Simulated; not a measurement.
All-electron atom: Al4+ in 2s2 2p5 3d2 (not the ground configuration). All-electron calculation, scalar-relativistic Kohn-Sham, r2SCAN, spin-polarised, spherical densities, finite nucleus; open shells are filled with parallel spins first; meta-GGA in the generalised Kohn-Sham scheme; Fermi nuclear charge, rms radius 3.061 fm. Program: a radial shooting solver on a logarithmic mesh with Libxc functionals.

Normalised radial functions P(r) = r R(r), r in bohr:

r         2s down   3d up
0.006908   0.1804  0.0000
0.007726   0.1994  0.0000
0.008711   0.2218  0.0000
0.009744   0.2445  0.0000
0.01099    0.2710  0.0000
0.01229    0.2977  0.0000
0.01385    0.3283  0.0000
0.0155     0.3589  0.0001
0.01747    0.3936  0.0001
0.0197     0.4300  0.0001
0.02204    0.4652  0.0001
0.02484    0.5038  0.0002
0.02779    0.5400  0.0003
0.03133    0.5780  0.0004
0.03505    0.6118  0.0006
0.03951    0.6447  0.0008
0.0442     0.6708  0.0011
0.04983    0.6918  0.0015
0.05574    0.7026  0.0020
0.06284    0.7023  0.0028
0.07029    0.6882  0.0039
0.07925    0.6554  0.0053
0.08936    0.6010  0.0073
0.09995    0.5284  0.0098
0.1127     0.4249  0.0134
0.126      0.3033  0.0178
0.1421     0.1464  0.0239
0.159     -0.0234  0.0313
0.1792    -0.2262  0.0416
0.2005    -0.4292  0.0537
0.226     -0.6524  0.0700
0.2528    -0.8562  0.0889
0.285     -1.0570  0.1136
0.3214    -1.2261  0.1437
0.3595    -1.3440  0.1770
0.4053    -1.4179  0.2187
0.4533    -1.4326  0.2635
0.5111    -1.3888  0.3176
0.5717    -1.2963  0.3730
0.6446    -1.1516  0.4365
0.721     -0.9868  0.4982
0.8129    -0.7950  0.5656
0.9093    -0.6174  0.6272
1.025     -0.4433  0.6876
1.147     -0.3060  0.7337
1.293     -0.1913  0.7663
1.458     -0.1101  0.7762
1.63      -0.0604  0.7610
1.838     -0.0288  0.7164
2.056     -0.0130  0.6497
2.318     -0.0049  0.5564
2.593     -0.0017  0.4565
2.924     -0.0005  0.3464
3.27      -0.0001  0.2503
3.687     0.0000  0.1630
4.124     0.0000  0.1004
4.65      0.0000  0.0540
5.201     0.0000  0.0273
5.864     0.0000  0.0116

2s down: eigenvalue -236.60 eV, 1 radial node at r = 0.157 bohr, <r> = 0.535 bohr, 90 % of the charge inside 0.832 bohr. 3d up: eigenvalue -39.006 eV, 0 radial nodes, <r> = 1.72 bohr, 90 % of the charge inside 2.66 bohr.

Timing: the calculation behind this took 0.72 s of wall time on one thread (processor not recorded).
